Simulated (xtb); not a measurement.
C4H12N2Sb, charge +1, triplet, at a GFN2-xTB geometry of the parent state (the spin is typed, not shown lowest).

Input for xtb:
```
$ xtb mol.xyz --gfn 1 --chrg 1 --uhf 2 --json

# file mol.xyz
19

Sb    -0.14650279    -0.09634215     0.77214499
N     -0.06896390     1.56279240    -0.29011579
C     -0.30634974     1.71613243    -1.70596610
C      0.16489784     2.81966951     0.39192350
H     -1.05302182     2.49861114    -1.86086738
H      0.60193205     2.01726531    -2.23426893
H     -0.68699595     0.79030343    -2.12997195
H      1.08527856     3.28091522     0.02455244
H     -0.65846276     3.51339165     0.20895256
H      0.26260304     2.66062157     1.46624827
N      0.23929888    -1.45077788    -0.60763710
C     -0.16808084    -2.82176269    -0.37514750
C      0.97826072    -1.27427496    -1.83535019
H     -0.87210739    -3.14073106    -1.14807412
H      0.69616818    -3.48859607    -0.40767951
H     -0.65393944    -2.91796951     0.59629572
H      1.76493897    -2.03044509    -1.89130198
H      0.33636957    -1.40022586    -2.71106293
H      1.44416626    -0.29237831    -1.86070476
```

### Question
What does this run give for the partial charges in atom order, total energy?

### Answer

```json
{
 "partial_charges_in_atom_order": "Sb1 0.48, N2 -0.25, C3 0.05, C4 0.06, H5 0.07, H6 0.07, H7 0.05, H8 0.08, H9 0.07, H10 0.05, N11 -0.25, C12 0.06, C13 0.05, H14 0.08, H15 0.07, H16 0.05, H17 0.07, H18 0.07, H19 0.05",
 "total_energy": "-23.2855 Eh"
}
```
